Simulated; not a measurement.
Reaction (formal exchange of groups at a B–O bond): `COB(N)OC` + `F/C=C(\F)Br` → `COB(N)Br` + `CO/C(F)=C/F`

Program: an electronic-structure code. Geometries: PBE0-D4/def2-TZVP. ΔE: electronic, gas phase. CCSD(T)/CBS adds triple-zeta CCSD(T) − MP2 to the extrapolated MP2 energy (def2 sets, frozen cores). Double bonds are as drawn, so ΔE can hold a change between cis and trans. DFT in def2-TZVPP. B3LYP here is the variant with VWN-RPA as its local correlation; programs differ in this. For Br outer-core shells are correlated without core-valence functions, which leaves a few kJ/mol of doubt a bond. Scalar relativity is left out up to krypton. One conformer a species, not always the lowest.

```tsv
level	ΔE (kcal/mol)
B3LYP-D4	1.7
ωB97X-V	0.6
HF/CBS(def2)	0.3
CCSD/CBS(def2)	1.6
```

Question: What does CCSD(T)/CBS give? (An estimate is asked.)

Answer: The calculation gave: +1.7 kcal/mol. The listed levels differ from it by 0.0, -1.1, -1.4, -0.1 kcal/mol.

Largest T1 diagnostic among the species: 0.012.

In def2-TZVPP, CCSD(T) changes the Hartree–Fock value by +1.9 kcal/mol (the triples alone add +0.0 kcal/mol) and MP2 changes it by +1.7 kcal/mol.

CCSD(T)/CBS has its own doubt, a few kJ/mol and more with outer-core shells, so smaller differences from it don't rank the levels.

Wall-clock times of runs on species here (6 to 14 atoms): PBE0-D4/def2-TZVPP single point (4 runs), 2 to 6.5 s each on 2 to 8 threads; CCSD(T)/def2-TZVPP single point (4 runs), 3 s to 4.2 min each on 2 to 8 threads, plus one NVIDIA H100 GPU for one of the runs. They ran on AMD EPYC 7R13 or Arm Neoverse V1 (where recorded). Some hosts and some GPUs were shared with other jobs. The program was a development build.
